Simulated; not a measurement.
All-electron atom: the neon ion Ne+ in [He] 2s2 2p5 (the NIST ground configuration). Calculated with a radial shooting solver on a logarithmic mesh with Libxc functionals: scalar-relativistic Kohn-Sham, XLYP, spin-polarised, spherical densities, finite nucleus; open shells are filled with parallel spins first; Fermi nuclear charge, rms radius 3.0055 fm.

Local quantities along the radius. ELF = 1/(1 + alpha^2) is the electron localisation function; alpha = (tau - tau_W)/tau_unif compares the Pauli kinetic energy density with that of the uniform gas (summed over spins); -r V(r) is the screened charge that the Kohn-Sham potential of spin up presents (atomic units); s = |grad rho|/(2 (3 pi^2)^(1/3) rho^(4/3)) is the reduced gradient. tau is taken from the large components.

r (bohr),ELF,alpha,-r V(r),s
0.005016,1.000,0.005101,9.932,0.4108
0.006176,1.000,0.005235,9.906,0.4102
0.007604,1.000,0.005420,9.874,0.4109
0.009362,1.000,0.005666,9.834,0.4131
0.01153,1.000,0.005995,9.785,0.4169
0.01419,1.000,0.006435,9.725,0.4225
0.01733,1.000,0.007003,9.654,0.4298
0.02134,1.000,0.007810,9.563,0.4399
0.02628,1.000,0.008942,9.451,0.4531
0.03235,1.000,0.01057,9.315,0.4702
0.03983,1.000,0.01302,9.150,0.4923
0.04904,1.000,0.01684,8.952,0.5210
0.06038,0.999,0.02315,8.717,0.5584
0.07434,0.999,0.03429,8.443,0.6075
0.09153,0.997,0.05558,8.127,0.6722
0.1127,0.990,0.1002,7.768,0.7568
0.1376,0.963,0.1972,7.383,0.8590
0.1695,0.836,0.4430,6.940,0.9761
0.2086,0.485,1.030,6.454,1.047
0.2569,0.200,1.998,5.924,0.9353
0.3163,0.159,2.301,5.356,0.5997
0.3894,0.314,1.478,4.807,0.3448
0.4794,0.612,0.7955,4.250,0.3212
0.5903,0.793,0.5114,3.664,0.4125
0.7268,0.853,0.4155,3.096,0.5455
0.8948,0.857,0.4077,2.597,0.7159
1.102,0.819,0.4701,2.193,0.9515
1.346,0.720,0.6241,1.897,1.291
1.657,0.512,0.9768,1.673,1.862
2.04,0.238,1.790,1.532,2.861
2.511,0.063,3.846,1.504,4.769
3.092,0.010,9.973,1.468,9.051

On this mesh the ELF has minima near r = 0.29 bohr, which separate the shells, and maxima near 0.81 (0.86).

The calculation behind this took 0.18 s on one thread of Arm Neoverse V2. The host was shared, so the time is rough.
